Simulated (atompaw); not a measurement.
Building the PAW (atompaw) potential for vanadium (V) (LDA (PW92), scalar-relativistic).

vanadium (V), PAW, made with atompaw 4.2.0.5 (LDA (PW92), scalar-relativistic). Core [Ar], reference 3d3 4s1 4p1. Waves: 4s (bound): rc 2.90 bohr; 4s channel at -0.1 Ry: rc 2.90 bohr; 4p (bound): rc 2.45 bohr; 4p channel at 2.3 Ry: rc 2.90 bohr; 3d (bound): rc 2.35 bohr; 3d channel at 2.4 Ry: rc 2.35 bohr. Local part: troulliermartins scheme with l = 3 at 0.5 Ry, radius 2.85 bohr. Core correction: smooth core density matched at 2.70 bohr. Augmentation charge: sinc compensation charge, radius 2.75 bohr; PAW radius 2.90 bohr; waves and projectors: custom polynom vanderbiltortho.

What the tests gave:

```
Cutoffs needed                                           : 18 Ry and 30 Ry (the cutoffs (Ry, on a coarse ladder) from which the occupation-weighted sum of valence levels, in a spherical-Bessel basis at the reference potential, stays within 10 and 1 mRy of its value at 400 Ry)
Ghost test                                               : ghost state, extra bound levels that the all-electron valence spectrum of the same l lacks: s at -351.3 eV; a true bound ghost makes a file unfit for plane-wave use (spherical-Bessel basis up to 400 Ry, 20 bohr box)
Lowest eigenvalue of the overlap operator                : 0.02 (s channel)
Overlap eigenvalues printed by atompaw (projector basis) : 0.0268, 0.0374, 0.632, 94.9, 339, 2.52e+03
Share of each valence orbital outside the PAW sphere     : 4s 56 %, 4p 80 %, 3d 6 %
```

Generation and tests took about 3.6 s on one core of a shared server CPU.
